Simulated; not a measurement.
Species: Bk+. Configuration: [Rn] 5f9 7s1. Method: Dirac Kohn-Sham, LDA (Slater exchange, Perdew-Wang correlation), spin-unpolarised, spherical densities, point nucleus; open shells fill j = l - 1/2 first; computed with a radial shooting solver on a logarithmic mesh with Libxc functionals.

Unscreened Slater integrals over Kohn-Sham orbitals (hartree). Large and small components are both included.

| integral | value |
|---|---|
| F0(5f7/2,5f7/2) | 0.72443 |
| F2(5f7/2,5f7/2) | 0.34982 |
| F4(5f7/2,5f7/2) | 0.22554 |
| F6(5f7/2,5f7/2) | 0.16462 |
| F0(5f7/2,7s1/2) | 0.31578 |
| G3(5f7/2,7s1/2) | 0.021357 |
| F0(5f7/2,5f5/2) | 0.73810 |
| F2(5f7/2,5f5/2) | 0.35731 |
| F4(5f7/2,5f5/2) | 0.23066 |
| G2(5f7/2,5f5/2) | 0.35678 |
| G4(5f7/2,5f5/2) | 0.23039 |
| G6(5f7/2,5f5/2) | 0.16829 |
| F0(5f7/2,6p3/2) | 0.57460 |
| F2(5f7/2,6p3/2) | 0.24894 |
| G2(5f7/2,6p3/2) | 0.16709 |
| G4(5f7/2,6p3/2) | 0.12145 |
| F0(7s1/2,7s1/2) | 0.25121 |
| F0(7s1/2,5f5/2) | 0.31697 |
| G3(7s1/2,5f5/2) | 0.019466 |
| F0(7s1/2,6p3/2) | 0.30556 |
| G1(7s1/2,6p3/2) | 0.039865 |
| F0(5f5/2,5f5/2) | 0.75242 |
| F2(5f5/2,5f5/2) | 0.36552 |
| F4(5f5/2,5f5/2) | 0.23635 |
| F0(5f5/2,6p3/2) | 0.58108 |
| F2(5f5/2,6p3/2) | 0.24742 |
| G2(5f5/2,6p3/2) | 0.16028 |
| G4(5f5/2,6p3/2) | 0.11742 |
| F0(6p3/2,6p3/2) | 0.51044 |
| F2(6p3/2,6p3/2) | 0.27735 |

Timing: the calculation behind this took 0.22 s on one thread (processor not recorded).
